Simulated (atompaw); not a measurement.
# Ranking PAW (atompaw) potentials for plutonium (Pu)

All share these settings but for the change named:

- Element: plutonium
- Generator: atompaw 4.2.0.5
- Type: PAW
- Functional: LDA (PW92)
- Relativity: scalar-relativistic
- Frozen core: [Xe] 4f14 5d10
- Valence charge: 16
- Reference configuration: 5f5 6s2 6p6 6d1 7s2 7p0
- Partial waves: 6s (bound): rc 2.35 bohr; 7s (bound): rc 3.00 bohr; 6p (bound): rc 1.85 bohr; 7p (bound, empty): rc 3.00 bohr; 6d (bound): rc 3.00 bohr; 6d channel at 0.85 Ry: rc 3.00 bohr; 5f (bound): rc 3.00 bohr; 5f channel at 0.95 Ry: rc 1.30 bohr
- Local potential: bessel scheme, radius 2.20 bohr
- Core correction: smooth core density matched at 2.05 bohr
- Augmentation charge: besselshape compensation charge, radius 2.30 bohr; PAW radius 3.00 bohr; waves and projectors: custom polynom vanderbiltortho

Cutoff: the first of the cutoffs (Ry, on a coarse ladder) from which the occupation-weighted sum of valence levels, in a spherical-Bessel basis at the reference potential, stays within 10 and 1 mRy of its value at 400 Ry; the density cutoff is not measured.

The base gives 21 Ry.

Of 7 variants that were run, those that failed, showed a ghost or another fault, or gave nearly equal values are left out.

A variant can come out equal or close to the base.

Task: Rank these variants from softest to hardest (loose cutoff).
A. wave 6p (bound): rc 1.85 bohr becomes 6p (bound): rc 2.00 bohr
B. wave 5f channel at 0.95 Ry: rc 1.30 bohr becomes 5f channel at 5.47 Ry: rc 1.30 bohr
C. wave 5f (bound): rc 3.00 bohr becomes 5f (bound): rc 2.04 bohr

Result: A (15 Ry), B (21 Ry), C (35 Ry).

Timing: 4 timed runs behind this needed 18 to 19 s of wall time each, on one thread (processor not recorded).
